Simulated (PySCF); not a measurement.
HLi, triplet, at a fixed, unrelaxed geometry whose bond is well short of the equilibrium length of LiH (a higher spin typed on purpose: for a closed-shell molecule this is an excited state).

The PySCF input:
```python
from pyscf import gto, scf, dft

mol = gto.Mole()
mol.atom = '''
    Li    0.382700    0.116100   -0.559600
    H    -0.382700   -0.116100    0.559600
'''
mol.basis = '3-21g'
mol.charge = 0
mol.spin = 2
mol.verbose = 4
mol.build()

mf = dft.UKS(mol)
mf.xc = 'camb3lyp'
mf.kernel()
mf.analyze()
```

Q: Give the total energy at the level CAMB3LYP/3-21G run with PySCF.

A: -7.8604 Eh

Q: What HOMO energy does CAMB3LYP/3-21G give?

A: -3.97 eV

Q: Give the dipole moment at the level CAMB3LYP/3-21G.

A: 4.48 D

These values belong to the state on which the SCF converged, which isn't shown to be the lowest.
